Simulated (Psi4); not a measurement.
Input for Psi4:
```
memory 2 GB

molecule mol {
0 2
C     0.081337    1.122037   -0.125507
S    -0.072916   -0.562038    0.133098
H     0.801812   -0.957823   -0.794812
H    -0.532767    1.739243    0.497872
H     0.409589    1.478970   -1.079581
}

set {
  basis 6-311g**
  reference uks
  scf_type pk
  puream true
  d_convergence 1e-8
  dft_radial_points 99
  dft_spherical_points 590
}

energy('blyp')
print_variables()
```

Question: What is the computed number of basis functions (Psi4 1.11 with BLYP/6-311G**)?

Answer: 62

Question: What is the computed dipole moment (BLYP/6-311G**)?

Answer: 0.96 D

Question: What nuclear repulsion energy does BLYP/6-311G** give?

Answer: 51.0672 Eh

Question: Estimate the total energy that BLYP/6-311G** returns for this input.

Answer: -438.032188 Ha

Question: What <S^2> does BLYP/6-311G** give?

Answer: 0.753

These values belong to the state on which the SCF converged, which isn't shown to be the lowest.
